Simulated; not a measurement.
Reactions of H6O3Si2 (`O[SiH2][SiH](O)O`).

Computed with an electronic-structure code on PBE0-D4/def2-TZVP structures; ΔE is electronic, products minus reactants. CBS: MP2 limit from def2 TZ/QZ plus the TZ coupled-cluster correction, frozen cores. This one scheme is used for every species, atoms too. Functionals use def2-TZVPP. No spin–orbit coupling; open shells (•) take unrestricted orbitals. For Ge outer-core shells are correlated without core-valence functions, so the limit isn't a true one: a few kJ/mol of doubt a bond, and 10 to 20 or more in all where bonds break to atoms. Scalar relativity is left out up to krypton. One conformer a species, not always the lowest.

```
                                                                                 reaction  CCSD(T)/CBS(def2) (kcal/mol)
                    `O[SiH2][SiH](O)O` + `[NH2][GeH3]` → `O[SiH2][NH][GeH3]` + `O[SiH2]O`                             ?
                                                  `O[SiH2][SiH](O)O` → `O[SiH](O)O[SiH3]`                         -37.6
                                     `O[SiH2][SiH](O)O` + HCl → `O[SiH](O)[SiH2]Cl` + H₂O                          -4.0
                                        `O[SiH2][SiH](O)O` + H• → `O[SiH][SiH](O)O`• + H₂                             ?
                                      `O[SiH2][SiH](O)O` + H₂S → `O[SiH2][SiH](O)S` + H₂O                           7.8
                                       `O[SiH2][SiH](O)O` + H–F → `O[SiH2]F` + `O[SiH2]O`                         -41.0
                                          `O[SiH2][SiH](O)O` → `[OH]`• + `O[SiH][SiH2]O`•                             ?
                    `O[SiH2][SiH](O)O` + `[SiH3]OCCS` → `O[SiH2][SiH](O)S` + `OCCO[SiH3]`                          15.9
                                                   `O[SiH2][SiH](O)O` → `O[SiH2]O[SiH2]O`                         -35.2
`O[SiH2][SiH](O)O` + `[CH3][AlH][O][SiH2]C` → `[CH3][AlH][O][SiH2]O` + `C[SiH2][SiH](O)O`                          -5.8
```

Fill in the missing values. (Best estimate.)

The calculation gave: `O[SiH2][SiH](O)O` + `[NH2][GeH3]` → `O[SiH2][NH][GeH3]` + `O[SiH2]O`: -23.6 kcal/mol; `O[SiH2][SiH](O)O` + H• → `O[SiH][SiH](O)O`• + H₂: -15.1 kcal/mol; `O[SiH2][SiH](O)O` → `[OH]`• + `O[SiH][SiH2]O`•: +132.6 kcal/mol.

Largest T1 diagnostic: 0.015, for `O[SiH][SiH2]O`•.

Wall times of runs on species here (2 to 14 atoms): PBE0-D4/def2-TZVPP single point (22 runs), 0.05 to 11 s each on 2 to 4 threads; PBE0-D4/def2-TZVP relaxation (22 runs), 0.15 s to 2.5 min each on 2 to 4 threads, plus one NVIDIA H100 GPU for one of the runs; PBE0-D4/def2-TZVP vibrational analysis (14 runs), 0.15 s to 4.7 min each on 2 to 4 threads; CCSD(T)/def2-TZVPP single point (22 runs), 0.1 s to 5.9 min each on 2 to 4 threads, plus one NVIDIA H100 GPU for 2 of the runs. They ran on various AMD EPYC, Arm Neoverse and Intel Xeon processors (where recorded). Some hosts and some GPUs were shared with other jobs. The program was a development build.
